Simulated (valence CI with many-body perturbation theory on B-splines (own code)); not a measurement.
Energy levels of Sg⁷³⁺

Level of theory: configuration interaction combined with many-body perturbation theory (CI+MBPT): five valence electrons over a frozen Dirac-Fock core [Ar] 3d10, a basis of 11 s, 11 p, 10 d, 8 f, 5 g, 2 h functions for each j, with the one-electron correlation potential Σ1, the two-electron term Σ2, the three-electron term Σ3, Breit, model QED; selected CI, second order for the rest, scaled by the run's own slope (own B-spline code, finite nucleus).

No measured spectrum was set against this ion. As an estimate, large intervals hold to a few tenths of a per cent, small ones and those within an open d or f shell to about a per cent. Among the levels kept, up to 2200 cm⁻¹ of a level comes from second order outside the variational space, and about a tenth of that is noise between levels of different J, which matters for small intervals.

Levels 91 to 135 of 190, with energies above the lowest level, (4s^2 4p1/2^2 4p3/2) J=3/2. "Leading %" is the weight of the configuration and term that name the level; weights of strongly mixed levels are sums over their largest components and can fall short, so below about 35 % the name and the second component can differ from the true leading terms, or belong to a minority configuration. In the jj column 3d3/2^4 stands for four electrons in 3d with j = 3/2. Lifetimes count E1, E2, E3, M1 and M2 decay at the calculated energies, and are blank where another channel may lead or the interval is too uncertain; long ones can be off by a factor of two.

| No. | Configuration | Term | J | E (Ry) | Leading % | Lifetime | Second component | Leading jj |
| --- | --- | --- | --- | --- | --- | --- | --- | --- |
| 91 | 4s4p²4d² | ²P | 1/2 | 116.43 | 33 | 493 fs | 20 % 4s4p²4d² ⁴D | 4s 4p1/2^2 4d3/2 4d5/2 (97 %) |
| 92 | 4s4p⁴ | ²P | 1/2 | 116.70 | 29 | 86.4 fs | 26 % 4s4p³4f ⁴D | 4s 4p1/2^2 4p3/2 4f5/2 (52 %) |
| 93 | 4s4p³4f | ⁴D | 3/2 | 116.75 | 20 | 106 fs | 19 % 4s4p⁴ ²D | 4s 4p1/2^2 4p3/2 4f5/2 (52 %) |
| 94 | 4s4p³4f | ⁴G | 9/2 | 117.21 | 19 | 364 fs | 12 % 4s4p³4f ⁶F | 4s 4p1/2^2 4p3/2 4f5/2 (64 %) |
| 95 | 4s4p³4f | ²F | 5/2 | 117.84 | 32 | 96.1 fs | 12 % 4s4p³4f ⁴F | 4s 4p1/2^2 4p3/2 4f5/2 (85 %) |
| 96 | 4s4p³4f | ²D | 3/2 | 118.38 | 33 | 86.8 fs | 28 % 4s4p³4f ⁴F | 4s 4p1/2^2 4p3/2 4f5/2 (88 %) |
| 97 | 4s4p³4f | ²G | 7/2 | 118.56 | 21 | 113 fs | 14 % 4s4p³4f ⁴H | 4s 4p1/2^2 4p3/2 4f5/2 (71 %) |
| 98 | 4s4p³4f | ⁴G | 11/2 | 119.14 | 52 | 1.37 ps | 24 % 4s4p³4f ⁶F | 4s 4p1/2^2 4p3/2 4f7/2 (99 %) |
| 99 | 4s4p³4f | ⁴F | 7/2 | 119.51 | 28 | 602 fs | 16 % 4s4p³4f ⁴D | 4s 4p1/2^2 4p3/2 4f7/2 (90 %) |
| 100 | 4s4p³4f | ⁴F | 9/2 | 119.53 | 40 | 1.07 ps | 20 % 4s4p³4f ²G | 4s 4p1/2^2 4p3/2 4f7/2 (86 %) |
| 101 | 4s4p³4f | ²F | 5/2 | 119.96 | 32 | 751 fs | 18 % 4s4p³4f ⁴F | 4s 4p1/2^2 4p3/2 4f7/2 (93 %) |
| 102 | 4s4p³4f | ²D | 3/2 | 120.65 | 44 | 1.22 ps | 22 % 4s4p³4f ⁴F | 4s 4p1/2^2 4p3/2 4f7/2 (94 %) |
| 103 | 4s²4p4d4f | ⁴I | 9/2 | 121.04 | 56 | 2.31 ps | 29 % 4s²4p4d4f ²H | 4s^2 4p1/2 4d3/2 4f5/2 (96 %) |
| 104 | 4s4p³4f | ²F | 7/2 | 121.12 | 35 | 106 fs | 9 % 4s4p³4f ²G | 4s 4p1/2^2 4p3/2 4f7/2 (88 %) |
| 105 | 4s4p³4f | ²G | 9/2 | 121.18 | 34 | 101 fs | 18 % 4s4p³4f ⁴F | 4s 4p1/2^2 4p3/2 4f7/2 (90 %) |
| 106 | 4s4p³4f | ²D | 5/2 | 121.60 | 32 | 96.4 fs | 14 % 4s4p³4f ²F | 4s 4p1/2^2 4p3/2 4f7/2 (92 %) |
| 107 | 4s²4p²4d | ⁴P | 3/2 | 121.60 | 24 | 37.3 fs | 20 % 4s²4p²4d ²D | 4s^2 4p3/2^2 4d3/2 (82 %) |
| 108 | 4s²4p²4d | ⁴D | 5/2 | 121.63 | 21 | 56.4 fs | 19 % 4s²4p²4d ²F | 4s^2 4p3/2^2 4d3/2 (78 %) |
| 109 | 4s²4p²4d | ²F | 7/2 | 121.69 | 38 | 61.1 fs | 25 % 4s²4p²4d ²G | 4s^2 4p3/2^2 4d3/2 (89 %) |
| 110 | 4s²4p²4d | ⁴P | 1/2 | 121.84 | 47 | 37.5 fs | 20 % 4s²4p²4d ²P | 4s^2 4p3/2^2 4d3/2 (90 %) |
| 111 | 4s²4p4d4f | ⁴G | 5/2 | 122.24 | 34 | 123 fs | 28 % 4s²4p4d4f ²F | 4s^2 4p1/2 4d3/2 4f5/2 (80 %) |
| 112 | 4s²4p4d4f | ⁴H | 7/2 | 122.50 | 45 | 314 fs | 31 % 4s²4p4d4f ²G | 4s^2 4p1/2 4d3/2 4f5/2 (90 %) |
| 113 | 4s²4p4d4f | ²D | 3/2 | 122.83 | 24 | 90.5 fs | 22 % 4s²4p²4d ²D | 4s^2 4p1/2 4d3/2 4f5/2 (62 %) |
| 114 | 4s²4p²4d | ²D | 3/2 | 122.97 | 42 | 69.8 fs | 10 % 4s²4p²4d ⁴D | 4s^2 4p3/2^2 4d3/2 (70 %) |
| 115 | 4s²4p4d4f | ²P | 1/2 | 123.99 | 40 | 444 fs | 23 % 4s²4p4d4f ⁴D | 4s^2 4p1/2 4d3/2 4f5/2 (96 %) |
| 116 | 4s²4p4d4f | ²G | 7/2 | 124.16 | 37 | 33.0 fs | 34 % 4s²4p4d4f ⁴H | 4s^2 4p1/2 4d3/2 4f5/2 (92 %) |
| 117 | 4s²4p4d4f | ²F | 5/2 | 124.95 | 38 | 34.1 fs | 24 % 4s²4p4d4f ⁴G | 4s^2 4p1/2 4d3/2 4f5/2 (88 %) |
| 118 | 4s²4p4d4f | ²D | 3/2 | 125.00 | 40 | 31.0 fs | 25 % 4s²4p4d4f ⁴F | 4s^2 4p1/2 4d3/2 4f5/2 (94 %) |
| 119 | 4s4p²4d² | ⁴F | 9/2 | 125.11 | 13 | 479 fs | 12 % 4s²4p4d4f ²H | 4s 4p1/2^2 4d5/2^2 (52 %) |
| 120 | 4s²4p4d4f | ⁴H | 9/2 | 125.23 | 12 | 476 fs | 12 % 4s²4p4d4f ²H | 4s^2 4p1/2 4d3/2 4f7/2 (53 %) |
| 121 | 4s²4p4d4f | ⁴G | 7/2 | 125.30 | 25 | 760 fs | 20 % 4s²4p4d4f ⁴F | 4s^2 4p1/2 4d3/2 4f7/2 (96 %) |
| 122 | 4s²4p4d4f | ⁴F | 5/2 | 125.61 | 20 | 398 fs | 20 % 4s²4p4d4f ⁴D | 4s^2 4p1/2 4d3/2 4f7/2 (81 %) |
| 123 | 4s²4p4d4f | ⁴I | 11/2 | 125.71 | 34 | 1.88 ps | 29 % 4s²4p4d4f ²I | 4s^2 4p1/2 4d3/2 4f7/2 (97 %) |
| 124 | 4s4p²4d² | ²D | 5/2 | 125.79 | 15 | 295 fs | 10 % 4s4p²4d² ⁴P | 4s 4p1/2^2 4d5/2^2 (83 %) |
| 125 | 4s²4p4d4f | ⁴P | 3/2 | 125.91 | 30 | 1.10 ps | 19 % 4s²4p4d4f ⁴D | 4s^2 4p1/2 4d3/2 4f7/2 (98 %) |
| 126 | 4s4p²4d² | ²D | 3/2 | 126.58 | 26 | 296 fs | 15 % 4s4p²4d² ⁴F | 4s 4p1/2^2 4d5/2^2 (95 %) |
| 127 | 4s4p²4d² | ²F | 7/2 | 126.58 | 25 | 282 fs | 10 % 4s4p²4d² ²G | 4s 4p1/2^2 4d5/2^2 (93 %) |
| 128 | 4s4p²4d² | ⁴P | 1/2 | 127.12 | 41 | 308 fs | 20 % 4s4p²4d² ²S | 4s 4p1/2^2 4d5/2^2 (97 %) |
| 129 | 4s²4p4d4f | ²F | 7/2 | 127.65 | 33 | 30.7 fs | 13 % 4s²4p4d4f ⁴G | 4s^2 4p1/2 4d3/2 4f7/2 (92 %) |
| 130 | 4s²4p4d4f | ²G | 9/2 | 127.81 | 30 | 35.2 fs | 18 % 4s²4p4d4f ⁴H | 4s^2 4p1/2 4d3/2 4f7/2 (91 %) |
| 131 | 4s²4p4d4f | ²D | 5/2 | 128.19 | 33 | 30.1 fs | 17 % 4s²4p4d4f ⁴D | 4s^2 4p1/2 4d3/2 4f7/2 (93 %) |
| 132 | 4s²4p²4d | ²F | 7/2 | 129.68 | 50 | 16.9 ps | 39 % 4s²4p²4d ⁴D | 4s^2 4p3/2^2 4d5/2 (98 %) |
| 133 | 4s²4p²4d | ⁴F | 9/2 | 129.79 | 64 | 18.9 ps | 34 % 4s²4p²4d ²G | 4s^2 4p3/2^2 4d5/2 (98 %) |
| 134 | 4s²4p²4d | ²P | 1/2 | 130.44 | 61 | 1.28 ps | 23 % 4s²4p²4d ²S | 4s^2 4p3/2^2 4d5/2 (97 %) |
| 135 | 4p⁵ | ²P° | 3/2 | 130.82 | 76 | 52.7 fs | 8 % 4s4p³4d ²P° | 4p1/2^2 4p3/2^3 (76 %) |

Where two levels of one J and parity lie close, their mixing, g and order are uncertain.

The calculation behind this took 5.1 min of wall time on one thread of Arm Neoverse V1. The host was shared with other jobs.
